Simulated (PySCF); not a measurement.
Isomers of C3H16Si4. Level of theory: PBE0-D3(BJ)/def2-SVP geometry optimisation, gas phase (PySCF 2.14.0). One conformer each; no zero-point energy, no entropy. No frequencies were run at this level. Point groups hold within 0.08 Å.

Question: Order them by energy at this level, lowest first, and give relative energies in kJ/mol.
A. `[SiH3:1][CH2:2][SiH2:3][CH2:4][SiH2:5][CH2:6][SiH3:7]` with Si1–C2–Si3–C4 58°, C2–Si3–C4–Si5 179°, Si3–C4–Si5–C6 -63°, C4–Si5–C6–Si7 -177°
B. `[CH3:1][Si@@H:2]([CH2:3][SiH3:4])[CH:5]([SiH3:6])[SiH3:7]` with C1–Si2–C3–Si4 -55°, C1–Si2–C5–Si6 -47°
C. `[CH3:1][CH:2]([CH3:3])[SiH2:4][SiH2:5][SiH2:6][SiH3:7]` with C1–C2–Si4–Si5 -177°, C2–Si4–Si5–Si6 45°, Si4–Si5–Si6–Si7 54°
D. `CC(C)[Si]([SiH3])([SiH3])[SiH3]`

Answer: B (0.0), A (14.0), D (49.6), C (54.8).

As drawn, the highest has an Si–Si bond, which the lowest lacks. Neighbours about 10 kJ/mol apart or less (CC(C)[Si]([SiH3])([SiH3])[SiH3] and CC(C)[SiH2][SiH2][SiH2][SiH3]) can change places with a better method, another conformer or zero-point energy.

| SMILES | E (Eh) | E rel (kJ/mol) | dipole (D) | point group | A, B, C (MHz) |
| --- | --- | --- | --- | --- | --- |
| C[Si@@H](C[SiH3])C([SiH3])[SiH3] | -1280.86618 | 0.0 | 0.73 | C1 | 1558, 664.6, 556.3 |
| [SiH3]C[SiH2]C[SiH2]C[SiH3] | -1280.86085 | 14.0 | 1.76 | C1 | 3966, 340.2, 324.2 |
| CC(C)[Si]([SiH3])([SiH3])[SiH3] | -1280.84728 | 49.6 | 1.28 | – | 966.9, 887.4, 798.3 |
| CC(C)[SiH2][SiH2][SiH2][SiH3] | -1280.84531 | 54.8 | 0.91 | C1 | 1387, 657.7, 575.7 |

How do the relative energies change in single points at KT3/pcSseg-1 (no added dispersion term) on the same geometries?

```
                          SMILES  PBE0-D3(BJ)/def2-SVP (kJ/mol)  KT3/pcSseg-1 (kJ/mol)  shift
C[Si@@H](C[SiH3])C([SiH3])[SiH3]                            0.0                    0.0    0.0
     [SiH3]C[SiH2]C[SiH2]C[SiH3]                           14.0                    3.8  -10.2
 CC(C)[Si]([SiH3])([SiH3])[SiH3]                           49.6                   45.8   -3.8
   CC(C)[SiH2][SiH2][SiH2][SiH3]                           54.8                   48.4   -6.4
```

Each column counts from its own lowest isomer. The order is unchanged; the largest shift is 10.2 kJ/mol.

As an exercise, what shares would exp(−E/RT) give at 500 K from these electronic energies alone (no entropy, no degeneracies)?

RT = 4.157 kJ/mol: C[Si@@H](C[SiH3])C([SiH3])[SiH3] 96.7 %, [SiH3]C[SiH2]C[SiH2]C[SiH3] 3.3 %, CC(C)[Si]([SiH3])([SiH3])[SiH3] under 0.1 %, CC(C)[SiH2][SiH2][SiH2][SiH3] under 0.1 %.

Wall times with 23 atoms in the input: KT3/pcSseg-1 NMR shielding (4 runs), 43 s to 1.7 min each; PBE0-D3(BJ)/def2-SVP geometry optimisation (4 runs), 2.4 to 7.6 min each. They ran on one thread of Arm Neoverse N1 or Intel Xeon 6975P-C. Each time covers all that its run computed. The hosts were shared with other jobs.
